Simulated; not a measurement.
Molecular dynamics of CH3ClOSi

The input (input.yaml):

```yaml
crystal:
  periodic: [false, false, false]
  atoms:
    - { symbol: C, position_ang: [-0.472178, -0.187691, -3.122992] }
    - { symbol: O, position_ang: [-0.307311, -0.126881, -1.968404] }
    - { symbol: Si, position_ang: [0.1296, 0.051924, 0.851243] }
    - { symbol: Cl, position_ang: [0.454523, 0.187296, 2.918155] }
    - { symbol: H, position_ang: [-1.093031, 0.743281, 0.575665] }
    - { symbol: H, position_ang: [0.038742, -1.340882, 0.53407] }
    - { symbol: H, position_ang: [1.249755, 0.672952, 0.212264] }
basis:
  gaussian: { orbitals: STO-3G }
hamiltonian:
  xc: { name: BHLYP }
  dispersion: d4
md:
  timestep: 0.5
  n_steps: 600
  ensemble: nvt_langevin
  temperature: 500.0
  initial_velocities: maxwell_boltzmann
  seed: 730280
  friction: 0.001
```

Run as:

```bash
$ dft run input.yaml --threads 1 --pin off --max-ram 2048MiB --backend cpu --events-out ev --progress --plain --runs-dir out
```

It starts from a relaxed structure.

Output, in part (step lines, the closing report, with atoms numbered from 0):

```
md step     0: t =     0.00 fs  T =   428.6 K  F+E_penalty+E_count = -23263.50807222 eV  E_kin = 0.387780 eV  (20 SCF iters)
[... lines left out ...]
Total energy: -23263.32762210 eV, -854.9115216622 hartree
Atom 0 at     0.378263    -1.019918    -2.256105 Å, force    -0.109834     0.858922    -0.690297 eV/Å
Atom 1 at     0.255999    -0.119021    -3.001788 Å, force     0.113043    -0.853745     0.675800 eV/Å
Atom 2 at     0.416210     0.865107     0.797763 Å, force     1.145675    -0.649966     1.030335 eV/Å
Atom 3 at    -0.239763     1.338236     2.781295 Å, force     0.316236    -0.080590    -0.991193 eV/Å
Atom 4 at    -0.763770     0.528426     0.047496 Å, force     0.204716     0.150048    -0.039284 eV/Å
Atom 5 at     1.346801    -0.278640     0.949649 Å, force    -0.980255     0.806680    -0.178739 eV/Å
Atom 6 at     1.216128     1.955653     0.258105 Å, force    -0.689582    -0.231349     0.193377 eV/Å
Dipole moment:     0.159428    -0.076939    -0.640606 e Å
```

The steps, from the saved trajectory:

```
time (fs)  T (K)  potential energy less start (eV)
      0.0    429                             0.000
     10.0    218                             0.184
     20.0    270                             0.121
     30.0    343                             0.072
     40.0    215                             0.162
     50.0    208                             0.140
     60.0    293                             0.067
     70.0    187                             0.158
     80.0    237                             0.154
     90.0    275                             0.113
    100.0    205                             0.171
    110.0    237                             0.168
    120.0    236                             0.170
    130.0    278                             0.160
    140.0    222                             0.216
    150.0    266                             0.148
    160.0    259                             0.174
    170.0    268                             0.177
    180.0    246                             0.215
    190.0    295                             0.206
    200.0    280                             0.223
    210.0    283                             0.187
    220.0    266                             0.181
    230.0    241                             0.224
    240.0    315                             0.187
    250.0    250                             0.282
    260.0    396                             0.177
    270.0    323                             0.221
    280.0    333                             0.187
    290.0    299                             0.241
    300.0    356                             0.181
```

The run went to its last step. The mean temperature of the second half is 42 % below the set value. A run of 0.3 ps of so small a system gives no equilibrium averages. Limits of this set-up: minimal basis.

The same pairs are bonded in the first frame and the last. Pairs count as bonded within 1.25 times the sum of covalent radii (0.12 Å more for H–H).

Last frame:

```xyz
7
Properties=species:S:1:pos:R:3
C 0.378 -1.020 -2.256
O 0.256 -0.119 -3.002
Si 0.416 0.865 0.798
Cl -0.240 1.338 2.781
H -0.764 0.528 0.048
H 1.347 -0.279 0.950
H 1.216 1.956 0.258
```

The run took 12 min on 1 thread of Arm Neoverse V1 (shared host), peak memory 0.09 GiB.
